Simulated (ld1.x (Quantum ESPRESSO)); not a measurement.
An all-electron radial function and its pseudo partner (curium (Cm))

Columns: radius, all-electron u(r) and pseudo u(r) of the 6d shell (level -2.18 eV) of curium in the configuration [Rn] 5f7 6d1 7s2 7p0; LDA (PZ), scalar-relativistic, TM scheme, ld1.x (Quantum ESPRESSO) 7.5.

| r (bohr) | all-electron | pseudo |
| --- | --- | --- |
| 0.228 | -0.1572 | -0.0031 |
| 0.456 | 0.1195 | -0.0240 |
| 0.684 | 0.2492 | -0.0753 |
| 0.912 | 0.0707 | -0.1601 |
| 1.140 | -0.1664 | -0.2701 |
| 1.368 | -0.3565 | -0.3864 |
| 1.596 | -0.4825 | -0.4866 |
| 1.824 | -0.5551 | -0.5549 |
| 2.052 | -0.5892 | -0.5891 |
| 2.280 | -0.5973 | -0.5973 |
| 2.508 | -0.5886 | -0.5886 |
| 2.736 | -0.5696 | -0.5696 |
| 2.964 | -0.5444 | -0.5444 |
| 3.192 | -0.5159 | -0.5159 |
| 3.420 | -0.4858 | -0.4858 |
| 3.648 | -0.4552 | -0.4552 |
| 3.876 | -0.4249 | -0.4249 |
| 4.104 | -0.3954 | -0.3954 |
| 4.332 | -0.3669 | -0.3669 |
| 4.560 | -0.3397 | -0.3397 |
| 4.788 | -0.3139 | -0.3139 |
| 5.016 | -0.2895 | -0.2895 |
| 5.244 | -0.2666 | -0.2666 |
| 5.472 | -0.2451 | -0.2451 |
| 5.700 | -0.2251 | -0.2251 |
| 5.928 | -0.2064 | -0.2064 |

Problem. How many radial nodes do the two functions have?

Solution. The all-electron 6d function has n − l − 1 = 3 (the table is too coarse to show those close to the nucleus); the pseudo-wave has 0, since the states of the same l below it are removed with the core.

Problem. At about which radius was the pseudo-wave matched?

Solution. 2.30 bohr. The columns agree to 0.0005 from 1.82 bohr on; several derivatives are matched, so the curves merge somewhat inside the radius.

Problem. Is the pseudo-wave norm-conserving?

Solution. Yes: the TM scheme keeps the norm inside the radius equal to the all-electron one, which fixes the energy derivative of the logarithmic derivative at the level.

Time and hardware: the run behind this took 3.1 s on one thread (processor not recorded).
